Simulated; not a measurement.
C6H12N2Pt⁺, that is trans-PtMe2(CNMe)2 with one electron fewer. The state is a doublet with charge 1. Geometry PBE0-D4/def2-SVP, that of the neutral singlet; atoms count from 1.

```xyz
21

Pt    0.014   -0.009   -0.015
C     1.316   -0.468    1.626
H     0.885   -0.087    2.570
H     2.314   -0.014    1.516
H     1.466   -1.553    1.749
C     1.004    1.611   -0.354
N     1.600    2.595   -0.558
C     2.312    3.780   -0.799
H     2.669    4.209    0.149
H     1.669    4.516   -1.303
H     3.181    3.573   -1.441
C    -1.299    0.451   -1.646
H    -2.171    1.023   -1.281
H    -1.685   -0.455   -2.141
H    -0.811    1.061   -2.423
C    -0.986   -1.622    0.335
N    -1.593   -2.597    0.551
C    -2.323   -3.766    0.813
H    -3.383   -3.619    0.555
H    -2.250   -4.030    1.879
H    -1.927   -4.600    0.216
```

In the def2 sets Pt takes a core potential; there is no spin–orbit coupling.

**Question.** Estimate the Mulliken populations from the PBE0/def2-TZVP orbitals of the program.

**Answer.** 
| atom | charge (e) | spin (α − β) | d electrons |
| --- | --- | --- | --- |
| Pt1 | 0.51 | -0.10 | 8.35 |
| C2 | -0.58 | 0.54 | – |
| H3 | 0.20 | 0.00 | – |
| H4 | 0.18 | 0.00 | – |
| H5 | 0.18 | 0.00 | – |
| C6 | -0.13 | -0.02 | – |
| N7 | 0.09 | 0.03 | – |
| C8 | -0.28 | 0.00 | – |
| H9 | 0.19 | 0.00 | – |
| H10 | 0.19 | 0.00 | – |
| H11 | 0.19 | 0.00 | – |
| C12 | -0.58 | 0.54 | – |
| H13 | 0.20 | 0.00 | – |
| H14 | 0.18 | 0.00 | – |
| H15 | 0.18 | 0.00 | – |
| C16 | -0.13 | -0.02 | – |
| N17 | 0.09 | 0.03 | – |
| C18 | -0.28 | 0.00 | – |
| H19 | 0.19 | 0.00 | – |
| H20 | 0.19 | 0.00 | – |
| H21 | 0.19 | 0.00 | – |
Mulliken values depend strongly on the basis.

**Question.** Where does the spin sit?

**Answer.** Summed by element: Pt -0.10, C 1.04, H 0.00, N 0.06, of 1 unpaired in all. Largest on single atoms: C12 0.54, C2 0.54, Pt1 -0.10.

**Question.** And the Mayer bond orders between heavy atoms (over 0.3)?

**Answer.** Pt1–C2 0.64 (2.14 Å); Pt1–C6 0.88 (1.93 Å); Pt1–C12 0.64 (2.14 Å); Pt1–C16 0.88 (1.93 Å); C6–N7 2.56 (1.17 Å); N7–C8 0.91 (1.40 Å); C16–N17 2.57 (1.17 Å); N17–C18 0.91 (1.40 Å).
